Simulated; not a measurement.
Reactions of Ge2H12Si3 (`[SiH3][SiH2][GeH2][SiH2][GeH3]`).

Gas-phase electronic energies from the program, PBE0-D4/def2-TZVP geometries. CCSD(T)/CBS is the MP2 limit (def2-TZVPP, def2-QZVPP) plus CCSD(T) − MP2 in def2-TZVPP, frozen cores. This one scheme is used for every species. Functionals use def2-TZVPP. B3LYP here is the variant with VWN-RPA as its local correlation; programs differ in this. For Ge outer-core shells are correlated without core-valence functions, which leaves a few kJ/mol of doubt a bond. Scalar relativity is left out up to krypton. Each species was taken in one conformer, which may not be the lowest.

```tsv
reaction	B3LYP-D4 (kcal/mol)	MP2/CBS(def2) (kcal/mol)
`[SiH3][SiH2][GeH2][SiH2][GeH3]` + `OF` → `[F][GeH2][SiH2][SiH3]` + `O[SiH2][GeH3]`	-120.7	-130.3
`[SiH3][SiH2][GeH2][SiH2][GeH3]` + digermane → `[GeH3][SiH2][GeH2][SiH2][GeH2][GeH3]` + SiH₄	-6.1	-7.8
`[SiH3][SiH2][GeH2][SiH2][GeH3]` + `OC(F)(F)[SiH3]` → `[SiH3][SiH2][GeH2][SiH2][SiH3]` + `O[C](F)(F)[GeH3]`	8.4	9.1
`[SiH3][SiH2][GeH2][SiH2][GeH3]` + BH₃ → `[BH2][GeH2][SiH2][SiH3]` + `[SiH3][GeH3]`	7.6	8.4
`[SiH3][SiH2][GeH2][SiH2][GeH3]` + H–F → `[F][GeH2][SiH2][SiH3]` + `[SiH3][GeH3]`	-5.9	-1.5
`[SiH3][SiH2][GeH2][SiH2][GeH3]` → `[GeH2]` + `[SiH3][SiH2][SiH2][GeH3]`	46.4	54.8
`[SiH3][SiH2][GeH2][SiH2][GeH3]` + `O[SiH2]S` → `S[SiH2][SiH2][GeH3]` + `[OH][GeH2][SiH2][SiH3]`	25.3	27.8
`[SiH3][SiH2][GeH2][SiH2][GeH3]` + `O[SiH2]O[SiH2][SiH3]` → `O[SiH2][O][GeH3]` + `[SiH3][SiH2][SiH2][GeH2][SiH2][SiH3]`	16.1	16.4
`[SiH3][SiH2][GeH2][SiH2][GeH3]` + `[SiH3][SiH2][GeH3]` → `[SiH3][SiH2][GeH2][GeH2][SiH2][SiH3]` + `[SiH3][GeH3]`	-4.5	-4.8
`[SiH3][SiH2][GeH2][SiH2][GeH3]` + `[SiH3][SiH2][GeH3]` → `[SiH3][SiH2][GeH2][GeH2][SiH2][GeH3]` + disilane	-4.6	-5.1
```

(1) Give the CCSD(T)/CBS values in the same order. (An estimate is asked.)

Largest T1 diagnostic: 0.013, for `[SiH3][SiH2][SiH2][GeH2][SiH2][SiH3]`.

Results:

(1) Computed: -123.8, -6.5, 8.4, 7.2, -2.6, 50.6, 26.4, 16.1, -4.2, -4.3 kcal/mol.

Wall times of runs on species here (2 to 20 atoms): PBE0-D4/def2-TZVPP single point (26 runs), 0.15 to 7 s each on 2 to 8 threads, plus one NVIDIA H100 GPU for 6 of the runs; PBE0-D4/def2-TZVP vibrational analysis (14 runs), 1.2 s to 3.4 min each on 2 to 8 threads. They ran on various AMD EPYC, Arm Neoverse and Intel Xeon processors (where recorded). Some hosts and some GPUs were shared, so the times are rough. The program was a development build.
